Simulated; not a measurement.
Th74+, 16 electrons, occupied as [Ne] 3s2 3p4 (the NIST ground configuration). All-electron calculation, scalar-relativistic Kohn-Sham, exchange-only LDA, spin-polarised, spherical densities, point nucleus; open shells are filled with parallel spins first (spin-orbit coupling, left out, can overturn this in heavy ions). Program: a radial shooting solver on a logarithmic mesh with Libxc functionals.

Normalised radial functions P(r) = r R(r), r in bohr:

r	2p down	3p down	3d up
0.0006167	0.0169	0.0097	0.0000
0.0006898	0.0202	0.0117	0.0000
0.0007654	0.0239	0.0138	0.0001
0.0008561	0.0286	0.0165	0.0001
0.0009499	0.0338	0.0195	0.0001
0.001054	0.0400	0.0231	0.0001
0.001179	0.0479	0.0276	0.0002
0.001308	0.0566	0.0326	0.0002
0.001452	0.0668	0.0385	0.0003
0.001624	0.0800	0.0461	0.0004
0.001802	0.0945	0.0544	0.0005
0.002015	0.1130	0.0650	0.0007
0.002236	0.1333	0.0767	0.0009
0.002481	0.1572	0.0905	0.0012
0.002775	0.1877	0.1080	0.0016
0.003079	0.2211	0.1271	0.0022
0.003417	0.2603	0.1495	0.0028
0.003821	0.3099	0.1779	0.0038
0.00424	0.3639	0.2087	0.0050
0.004743	0.4319	0.2475	0.0067
0.005263	0.5056	0.2893	0.0088
0.005839	0.5908	0.3376	0.0116
0.006531	0.6969	0.3975	0.0155
0.007247	0.8104	0.4612	0.0203
0.008106	0.9502	0.5394	0.0271
0.008995	1.0979	0.6213	0.0354
0.009981	1.2637	0.7125	0.0462
0.01116	1.4636	0.8212	0.0613
0.01239	1.6690	0.9313	0.0794
0.01374	1.8932	1.0492	0.1026
0.01537	2.1537	1.1828	0.1346
0.01706	2.4105	1.3101	0.1726
0.01908	2.6984	1.4458	0.2243
0.02117	2.9700	1.5649	0.2846
0.02349	3.2379	1.6701	0.3590
0.02628	3.5115	1.7584	0.4576
0.02916	3.7398	1.8063	0.5689
0.03235	3.9308	1.8102	0.7015
0.03618	4.0799	1.7519	0.8701
0.04015	4.1523	1.6276	1.0515
0.04491	4.1463	1.4070	1.2732
0.04983	4.0547	1.1152	1.5009
0.05529	3.8770	0.7386	1.7447
0.06185	3.5924	0.2454	2.0162
0.06862	3.2518	-0.2779	2.2651
0.07676	2.8218	-0.8830	2.5130
0.08517	2.3868	-1.4474	2.7068
0.0945	1.9433	-1.9729	2.8472
0.1057	1.4853	-2.4458	2.9194
0.1173	1.1020	-2.7561	2.8984
0.1301	0.7760	-2.9118	2.7854
0.1456	0.4984	-2.8912	2.5627
0.1615	0.3090	-2.7048	2.2746
0.1807	0.1703	-2.3575	1.9024
0.2005	0.0901	-1.9469	1.5299
0.2224	0.0436	-1.5062	1.1638
0.2488	0.0179	-1.0560	0.8088
0.2761	0.0070	-0.7014	0.5371
0.3063	0.0024	-0.4284	0.3303
0.3426	0.0007	-0.2274	0.1779
0.3802	0.0002	-0.1136	0.0907
0.4252	0.0000	-0.0475	0.0390
0.4718	0.0000	-0.0186	0.0158

2p down: eigenvalue -23478 eV, 0 radial nodes, <r> = 0.0542 bohr, 90 % of the charge inside 0.0884 bohr. 3p down: eigenvalue -9700.6 eV, 1 radial node at r = 0.0650 bohr, <r> = 0.144 bohr, 90 % of the charge inside 0.214 bohr. 3d up (empty): eigenvalue -9053.5 eV, 0 radial nodes, <r> = 0.128 bohr, 90 % of the charge inside 0.195 bohr.

The calculation behind this took 0.14 s on one thread (processor not recorded).
